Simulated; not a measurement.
`BOCC` + `CC[SeH]` → `B[Se]CC` + ethanol  (ligand exchange at a B–O bond)

Gas-phase electronic energies from the program, PBE0-D4/def2-TZVP geometries. CBS: MP2 limit from def2 TZ/QZ plus the TZ coupled-cluster correction, frozen cores. DFT in def2-TZVPP. B3LYP here is the variant with VWN-RPA as its local correlation; programs differ in this. For Se outer-core shells are correlated without core-valence functions, which leaves a few kJ/mol of doubt a bond. Scalar relativity is left out up to krypton. Each species was taken in one conformer, which may not be the lowest.

```csv
level,ΔE (kJ/mol),difference from CCSD(T)/CBS
PBE-D4,45.3,-4.0
r2SCAN-D4,49.6,0.3
PBE0-D4,47.3,-2.0
B3LYP-D4,58.0,8.7
ωB97X-V,56.7,7.4
B2PLYP,57.3,8.0
PBE,46.6,-2.7
r2SCAN,49.8,0.5
PBE0,48.4,-0.9
B3LYP,60.3,11.0
SCS-MP2/def2-TZVPP,54.7,5.4
CCSD/def2-TZVPP,54.6,5.3
HF/def2-QZVPP,70.8,21.5
MP2/def2-QZVPP,48.0,-1.3
SCS-MP2/def2-QZVPP,54.0,4.7
HF/CBS(def2),71.1,21.8
CCSD(T)/CBS,49.3,0
```

Largest T1 diagnostic among the species: 0.013.

In def2-TZVPP, CCSD(T) changes the Hartree–Fock value by −17.7 kJ/mol (the triples alone add −2.9 kJ/mol) and MP2 changes it by −20.5 kJ/mol.

CCSD(T)/CBS has its own doubt, a few kJ/mol and more with outer-core shells, so smaller differences from it don't rank the levels.

Wall-clock times of runs on species here (9 to 11 atoms): PBE-D4/def2-TZVPP single point (4 runs), 1.7 to 3.4 s each; CCSD(T)/def2-TZVPP single point (4 runs), 30 s to 2.3 min each. They ran on 2 to 4 threads of Arm Neoverse V1 or Arm Neoverse V2 (where recorded). Some hosts were shared, so the times are rough. The program was a development build.
